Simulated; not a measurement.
Compare A (`N[SiH2][AlH][SiH2]S`) with its isomer B (`[SiH3][N]([SiH3])[AlH][SH]`).

Isolated molecules relaxed with PBE0-D4/def2-TZVP; ΔE leaves out vibrations. CCSD(T)/CBS adds triple-zeta CCSD(T) − MP2 to the extrapolated MP2 energy (def2 sets, frozen cores). Functionals use def2-TZVPP. One conformer a species, not always the lowest. Close contacts that the SMILES don't draw, and that count in the energies: S···Al 2.50 Å in `N[SiH2][AlH][SiH2]S`.

A:

Z-matrix (Å, degrees):
```
Si
Al 1 2.446
N 1 1.729 2 112.4
H 1 1.492 2 112.9 3 -121.2
H 1 1.508 2 105.9 3 125.4
S 2 2.504 1 103.5 3 -99.2
Si 2 2.401 1 112.6 3 -157.0
H 2 1.586 1 131.5 3 28.0
H 3 1.006 1 119.8 2 38.8
H 3 1.008 1 120.1 2 -177.5
H 6 1.345 2 92.3 1 -14.6
H 7 1.489 2 124.9 1 178.0
H 7 1.488 2 127.2 1 2.3
```

B:

Z-matrix (Å, degrees):
```
Si
N 1 1.736
H 1 1.488 2 108.8
H 1 1.488 2 111.8 3 120.1
H 1 1.489 2 110.9 3 -119.7
Si 2 1.738 1 116.9 3 -12.9
Al 2 1.793 1 122.6 3 168.9
H 6 1.486 2 108.4 1 -176.2
H 6 1.488 2 111.1 1 -56.3
H 6 1.487 2 111.3 1 63.9
S 7 2.181 2 119.9 1 -3.9
H 7 1.572 2 121.3 1 175.5
H 11 1.345 7 94.9 2 -5.2
```

Which is lower in electronic energy at CCSD(T)/CBS, and by how much? (An estimate is asked.)

The program gave: B, by 207.8 kJ/mol.

Give E(B) − E(A) in kJ/mol with LDA (SPW92), CCSD(T)/def2-TZVPP, PBE0-D4, PBE-D4, B2PLYP, CCSD/def2-TZVPP, CCSD(T)/def2-SVP. (An estimate is asked.)

Computed: LDA (SPW92) -155.3, CCSD(T)/def2-TZVPP -209.1, PBE0-D4 -169.9, PBE-D4 -154.8, B2PLYP -211.4, CCSD/def2-TZVPP -214.5, CCSD(T)/def2-SVP -214.9. None reverses the order clearly.

Does the order hold for the free energy at 298.15 K (harmonic terms from PBE0-D4)? (Best estimate.)

The calculation gave: Yes: G(B) − G(A) = -217.2 kJ/mol, for one conformer each. Modes under 60 cm⁻¹, often nearly free rotors, make the harmonic entropy too high.

Largest T1 diagnostic: 0.013.

In def2-TZVPP, CCSD(T) changes the Hartree–Fock value by +36.8 kJ/mol (the triples alone add +5.4 kJ/mol) and MP2 changes it by +22.1 kJ/mol. The D4 term adds −4.9 kJ/mol with B3LYP and −2.6 kJ/mol with PBE0; it sums over pairs of atoms, weighted by their polarisabilities, and B3LYP, whose exchange is more repulsive, gets the larger term.

B3LYP here is the variant with VWN-RPA as its local correlation; programs differ in this.

Wall times of runs on species here (13 atoms): PBE-D4/def2-TZVPP single point (2 runs), 1.4 to 1.6 s each; PBE0-D4/def2-TZVPP single point (2 runs), 1.9 to 2.1 s each; CCSD(T)/def2-SVP single point (2 runs), 2.3 to 4.7 s each; PBE0-D4/def2-TZVP relaxation (2 runs), 39 to 81 s each; PBE0-D4/def2-TZVP vibrational analysis (2 runs), 2 to 3.9 min each; CCSD(T)/def2-TZVPP single point (2 runs), 3.1 to 3.4 min each. They ran on 4 threads of AMD EPYC 9R45 (where recorded). Some hosts were shared, so the times are rough. The program was a development build.
